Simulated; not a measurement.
Polarisabilities and homonuclear dispersion coefficients (atomic units). All-electron calculation, scalar-relativistic Kohn-Sham, LB94 model potential, spin-polarised, spherical densities, finite nucleus; open shells are filled with parallel spins first (spin-orbit coupling, left out, can overturn this in heavy ions); Fermi nuclear charge, rms radius of each element as measured or else 0.836 A^(1/3) + 0.57 fm. Program: a radial shooting solver on a logarithmic mesh with Libxc functionals. Response by self-consistent Sternheimer equations with the Hartree and adiabatic LDA kernel, the relativistic mass of each level held fixed and spin-orbit coupling left out. For heavy and open-shell atoms this level of theory can miss by tens of per cent. "Uncoupled" leaves out the induced potential. Quadrupole and octupole values are given only where no p, d or f shell is open.

species      configuration  alpha1 (bohr^3)  alpha1, uncoupled  alpha2 (bohr^5)  alpha3 (bohr^7)     C6      C8  recommended alpha1
Ag           [Kr] 4d10 5s1            33.34              54.87            243.1             3499  244.7    9457            55 +/- 8
Np        [Rn] 5f4 6d1 7s2            108.1              204.8                -                -      -       -          151 +/- 20
Dy           [Xe] 4f10 6s2            114.2              204.0                -                -   1498       -          163 +/- 15
Nd            [Xe] 4f4 6s2            149.9              275.8                -                -   2257       -          208 +/- 20
K                 [Ar] 4s1            181.0              210.7             3790            92360   1955  221700       289.7 +/- 0.3
As       [Ar] 3d10 4s2 4p3            31.05              44.54                -                -  256.7       -            30 +/- 1
Tb            [Xe] 4f9 6s2            119.4              214.0                -                -   1602       -          170 +/- 20
Lu       [Xe] 4f14 5d1 6s2            87.91              165.3                -                -   1050       -           137 +/- 7

Recommended values: Schwerdtfeger and Nagle, table of static dipole polarisabilities (2023 update), measured or computed.

Timing: 8 timed runs behind this took 0.61 to 2.7 s of wall time each (median 1.9 s), on one thread (processor not recorded).
